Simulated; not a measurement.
One start relaxed at several levels (unnamed code in def2-TZVP with def2 ECPs; PBE unrestricted, r2SCAN unrestricted, B3LYP (VWN5) unrestricted, PBE0 unrestricted): [HfBr3]+, multiplicity 1.

```xyz
4

Hf    -0.3472     0.2720     0.5595
Br    -1.6061    -1.4836    -0.5289
Br     0.0734     1.9235    -1.1422
Br     1.8798    -0.7120     1.1115
```
Charge +1, spin multiplicity 1.

Bonds are judged by distance (1.2 times the sum of covalent radii, 1.32 for bridging hydrogen, 1.5 where pieces are held stiffly; atoms across a flat four-ring of two O, N, S or halogen bridges, and doubly bridged s-block atoms, are not joined).

```
level         first stationary point  lowering from it (kcal/mol)                                final structure  point group  Br–Hf bonds (Å)  lowest mode (cm⁻¹)  rough cost (core-s, shared machine)
------------  ----------------------  ---------------------------  ---------------------------------------------  -----------  ---------------  ------------------  -----------------------------------
PBE                          minimum                          0.0  same bonds, pyramidal, angles summing to 325°          C3v            2.421                  63                                  300
r2SCAN                       minimum                          0.0  same bonds, pyramidal, angles summing to 328°          C3v            2.413                  61                                  700
B3LYP (VWN5)                 minimum                          0.0  same bonds, pyramidal, angles summing to 332°          C3v            2.427                  57                                  700
PBE0                         minimum                          0.0                                              ?          C3v                ?                  58                                  800
```

**Question.** Estimate the withheld PBE0 entries.

**Answer.** 
- PBE0, final structure: same bonds, pyramidal, angles summing to 330°
- PBE0, Br–Hf bonds (Å): 2.407

No other multiplicity that converged ends lower. At the end point <S²> = 0.00. Spin–orbit coupling is left out, which matters for heavy atoms.
